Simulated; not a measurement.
Reactions of C$_{2}$H$_{6}$OSeSi (`C[Si]1([SeH])CO1`).

Isolated molecules relaxed with PBE0-D4/def2-TZVP; ΔE leaves out vibrations. CCSD(T)/CBS is the MP2 limit (def2-TZVPP, def2-QZVPP) plus CCSD(T) − MP2 in def2-TZVPP, frozen cores. This one scheme is used for every species. Functionals use def2-TZVPP. Elements past krypton have def2 core potentials. For Se, Zr outer-core shells are correlated without core-valence functions, which leaves a few kJ/mol of doubt a bond. Scalar relativity is left out up to krypton. One conformer a species, not always the lowest.

```
                                                                                       reaction  ωB97M-V (kJ/mol)  r2SCAN-D4 (kJ/mol)  HF/CBS(def2) (kJ/mol)  PBE-D4 (kJ/mol)  CCSD(T)/CBS(def2) (kJ/mol)
`C[Si]1([SeH])CO1` + `[NH2][Zr]([F])([F])[F]` → `F[Si]1([SeH])CO1` + `[CH3][Zr]([NH2])([F])[F]`                96                  97                     90              101                          90
                                 `C[Si]1([SeH])CO1` + `F[SiH3]` → `F[SiH2][SeH]` + `C[SiH]1CO1`                 5                   5                      5                4                           7
                        `C[Si]1([SeH])CO1` + `CO[SiH](C)F` → `CO[Si](C)(F)[SeH]` + `C[SiH]1CO1`                10                  10                     14               10                          11
                                     `C[Si]1([SeH])CO1` + `C=C=C` → `C[SiH]1CO1` + `C=C=C[SeH]`               119                 120                    117              114                         120
                                     `C[Si]1([SeH])CO1` + `C#CSC` → `CSC#C[SeH]` + `C[SiH]1CO1`               107                 101                    105               95                         111
                                      `C[Si]1([SeH])CO1` + `CCCl` → `C[Si]1(Cl)CO1` + `CC[SeH]`               -48                 -46                    -50              -41                         -46
                       `C[Si]1([SeH])CO1` + `N=C=C[SiH3]` → `N=C=C([SiH3])[SeH]` + `C[SiH]1CO1`               116                 120                    116              113                         117
                  `C[Si]1([SeH])CO1` + `[F][Zn][CH2]Cl` → `[F][Zn][CH2][SeH]` + `C[Si]1(Cl)CO1`               -63                 -60                    -66              -54                         -61
                    `C[Si]1([SeH])CO1` + `[SiH3][SiH2]S` → `[SiH3][SiH2][SeH]` + `C[Si]1(S)CO1`                -6                  -6                     -6               -6                          -5
                                `C[Si]1([SeH])CO1` + `SC1=NC1` → `[SeH]C1=NC1` + `C[Si]1(S)CO1`                 3                   4                      2                5                           3
```

Largest T1 diagnostic: 0.017, for `[NH2][Zr]([F])([F])[F]`.

Wall times of runs on species here (5 to 13 atoms): PBE-D4/def2-TZVPP single point (25 runs), 0.65 to 14 s each on 2 to 4 threads, plus one NVIDIA H100 GPU for one of the runs; r2SCAN-D4/def2-TZVPP single point (25 runs), 1.4 to 18 s each on 2 to 4 threads, plus one NVIDIA H100 GPU for one of the runs; wB97M-V/def2-TZVPP single point (25 runs), 2.7 to 37 s each on 2 to 4 threads, plus one NVIDIA H100 GPU for one of the runs; MP2/def2-QZVPP single point (21 runs), 8.5 to 67 s each on 2 to 4 threads, plus one NVIDIA H100 GPU for one of the runs; CCSD(T)/def2-QZVPP single point (2 runs), 13 s to 1.9 min each on 2 to 4 threads; PBE0-D4/def2-TZVP vibrational analysis (20 runs), 7.5 s to 3.4 min each on 2 to 4 threads. They ran on various AMD EPYC, Arm Neoverse and Intel Xeon processors (where recorded). Some hosts and some GPUs were shared, and the program was a development build.
